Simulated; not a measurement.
Values are calculated unless marked as measured or tabulated.
Ba8+, 48 electrons, occupied as [Kr] 4d10 5s2 (the NIST ground configuration). Code: a radial shooting solver on a logarithmic mesh with Libxc functionals. Model: scalar-relativistic Kohn-Sham, LB94 model potential, spin-unpolarised, spherical densities, finite nucleus; Fermi nuclear charge, rms radius 4.8378 fm.

X-ray form factor f0, the Fourier transform of the density (f0(0) = 48):

sin(theta)/lambda (1/angstrom)  f0 (electrons)
0.05                                    47.671
0.1                                     46.716
0.15                                    45.224
0.2                                     43.321
0.25                                    41.151
0.3                                     38.845
0.4                                     34.249
0.5                                     30.093
0.6                                     26.585
0.8                                     21.473
1                                       18.246
1.25                                    15.486
1.5                                     13.159
2                                        9.191

The run behind this took 2.8 s on one thread (processor not recorded).
